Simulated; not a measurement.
Consider the substitution at a C–F bond: `FC=[Se]` + `PS` → `PSC=[Se]` + H–F.

Gas-phase electronic energies from the program, PBE0-D4/def2-TZVP geometries. CCSD(T)/CBS adds triple-zeta CCSD(T) − MP2 to the extrapolated MP2 energy (def2 sets, frozen cores). This one scheme is used for every species. DFT in def2-TZVPP. B3LYP here is the variant with VWN-RPA as its local correlation; programs differ in this. For Se outer-core shells are correlated without core-valence functions, which leaves a few kJ/mol of doubt a bond. Scalar relativity is left out up to krypton. One conformer a species, not always the lowest.

Task: Is it downhill or uphill in electronic energy at CCSD(T)/CBS, and by how much? (Best estimate.)

Result: Computed: Downhill: ΔE = -0.62 eV.

Task: What do these levels give: BLYP-D4, PBE0-D4, ωB97X-V, B2PLYP, PBE-QIDH, B3LYP? (Estimate.)

Result: Computed: BLYP-D4 -0.54, PBE0-D4 -0.57, ωB97X-V -0.39, B2PLYP -0.51, PBE-QIDH -0.59, B3LYP -0.41 eV.

Largest T1 diagnostic among the species: 0.017.

Leaving LDA and LC-ωPBE aside and taking each functional with its dispersion term where it has one, the values, not all of them listed here, spread over 0.23 eV, from revPBE-D4 to ωB97X-V. LDA lies −0.05 eV from PBE without D4. At CCSD(T), def2-SVP lies +0.29 eV from the extrapolated value and def2-TZVPP +0.07 eV. The D4 term adds −0.12 eV with B3LYP and −0.07 eV with PBE0; it sums over pairs of atoms, weighted by their polarisabilities, and B3LYP, whose exchange is more repulsive, gets the larger term.

Wall-clock times of runs on species here (2 to 7 atoms): CCSD(T)/def2-SVP single point (4 runs), 0.15 to 7 s each; PBE-D4/def2-TZVPP single point (4 runs), 0.2 to 4.1 s each; wB97X-V/def2-TZVPP single point (4 runs), 0.4 to 14 s each; PBE0-D4/def2-TZVP vibrational analysis (4 runs), 1.2 s to 3.2 min each. They ran on 2 threads of Arm Neoverse V1 (where recorded). Some hosts were shared, so the times are rough. The program was a development build.
